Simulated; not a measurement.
Problem. Valence configurations of neutral radium (all share [Rn]). Method: Dirac Kohn-Sham, PBE, spin-unpolarised, spherical densities, finite nucleus; open shells are shared between the two j in proportion to 2j + 1; Fermi nuclear charge, rms radius 5.7211 fm; computed with a radial shooting solver on a logarithmic mesh with Libxc functionals. Order these by energy: 6d1 7s1; 5f0.5 7s1.5; 5f1 7s1; 7s1 7p1; 5f1 6d1; 5f2; 7p2; 7s1.5 7p0.5; 7s2.

Solution. From the lowest, in eV above it: 7s2 0.000; 7s1.5 7p0.5 1.132; 5f0.5 7s1.5 1.975; 6d1 7s1 1.977; 7s1 7p1 2.297; 5f1 7s1 4.436; 7p2 4.713; 5f1 6d1 6.120; 5f2 9.590. NIST lists [Rn] 7s2 as the ground configuration; this level of theory agrees among the configurations tried. The energies are those of spherical spin-averaged densities, not of single terms.

Run times: 9 timed runs behind this took 0.16 to 0.38 s of wall time each (median 0.18 s), on one thread (processor not recorded).
